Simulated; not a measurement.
The numbers below are computed, except where a source is named.
Valence configurations of Lr3+ (all share [Rn]). Level of theory: Dirac Kohn-Sham, BLYP, spin-unpolarised, spherical densities, finite nucleus; open shells are shared between the two j in proportion to 2j + 1; Fermi nuclear charge, rms radius 5.95 fm (estimated from 0.836 A^(1/3) + 0.57 fm) (a radial shooting solver on a logarithmic mesh with Libxc functionals). Energies are relative to 5f14; eigenvalues in eV.

| valence | E (eV) | e(5f5/2) | e(5f7/2) | e(6d3/2) | e(6d5/2) | e(7p1/2) |
|---|---|---|---|---|---|---|
| 5f14 | 0.000 | -38.474 | -35.805 | - | - | - |
| 5f13.5 7p0.5 | 10.141 | -42.900 | -40.170 | - | - | -21.409 |
| 5f12 7s2 | 33.078 | -53.482 | -50.575 | - | - | - |
| 5f12 7p2 | 50.939 | -56.660 | -53.746 | - | - | -24.798 |
| 5f13.5 7s0.5 | 6.222 | -42.080 | -39.351 | - | - | - |
| 5f13.5 6d0.5 | 7.027 | -41.136 | -38.411 | -25.405 | -24.122 | - |
| 5f13 6d1 | 14.951 | -43.830 | -41.048 | -26.298 | -24.932 | - |
| 5f13 7s1 | 13.774 | -45.794 | -43.006 | - | - | - |
| 5f13 7s0.5 7p0.5 | 17.846 | -46.610 | -43.820 | - | - | -22.146 |
| 5f12 6d2 | 33.579 | -49.292 | -46.397 | -28.039 | -26.506 | - |

NIST lists [Rn] 5f14 as the ground configuration; this level of theory agrees among the configurations tried. The energies are those of spherical spin-averaged densities, not of single terms.

Timing: 10 timed runs behind this took 0.15 to 0.2 s of wall time each (median 0.16 s), on one thread (processor not recorded).
